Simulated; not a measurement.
Consider the formal exchange of groups at a Te–C bond: `CNC[TeH]` + CH₃OH → `OC[TeH]` + `CNC`.

Isolated molecules relaxed with PBE0-D4/def2-TZVP; ΔE leaves out vibrations. CCSD(T)/CBS is the MP2 limit (def2-TZVPP, def2-QZVPP) plus CCSD(T) − MP2 in def2-TZVPP, frozen cores. This one scheme is used for every species. DFT in def2-TZVPP. Elements past krypton have def2 core potentials. For Te outer-core shells are correlated without core-valence functions, which leaves a few kJ/mol of doubt a bond. One conformer a species, not always the lowest.

| level | ΔE (kcal/mol) |
| --- | --- |
| r2SCAN0-D4 | -1.6 |
| B2PLYP | -1.3 |
| BLYP | -2.7 |
| PBE0 | -1.9 |
| CAM-B3LYP | -1.6 |
| RPA@PBE/def2-TZVPP | -0.2 |
| CCSD/def2-SVP | -0.8 |
| SCS-MP2/def2-QZVPP | -0.1 |

Task: What does CCSD(T)/CBS give? (An estimate is asked.)

Result: Computed: -0.5 kcal/mol. The listed levels differ from it by -1.1, -0.8, -2.2, -1.4, -1.1, 0.3, -0.3, 0.4 kcal/mol.

Task: What do rigid-rotor, harmonic-oscillator terms from PBE0-D4/def2-TZVP frequencies (298.15 K, 1 bar) make of the CCSD(T)/CBS value? (Best estimate.)

Result: Computed: ΔZPE = +0.3 kcal/mol, ΔH = -0.5 kcal/mol, ΔS = -6 J/(mol·K), ΔG = -0.1 kcal/mol.

Largest T1 diagnostic among the species: 0.011.

Leaving LDA and LC-ωPBE aside and taking each functional with its dispersion term where it has one, the values, not all of them listed here, spread over 1.6 kcal/mol, from PBE-D4 to BHLYP-D4. From PBE to PBE0 (25 % exact exchange), in def2-TZVPP and without D4, ΔE moves by +0.8 kcal/mol.

CCSD(T)/CBS has its own doubt, a few kJ/mol and more with outer-core shells, so smaller differences from it don't rank the levels.

Wall times of runs on species here (6 to 11 atoms): PBE-D4/def2-TZVPP single point (4 runs), 1.4 to 2.5 s each on 2 to 4 threads; BHLYP-D4/def2-TZVPP single point (4 runs), 1.3 to 4 s each on 2 to 4 threads; PBE0-D4/def2-TZVP relaxation (4 runs), 6 to 39 s each on 2 to 4 threads; CCSD(T)/def2-QZVPP single point, 87 s on 2 threads. The processor was Arm Neoverse V1 (where recorded). Some hosts were shared, and the program was a development build.
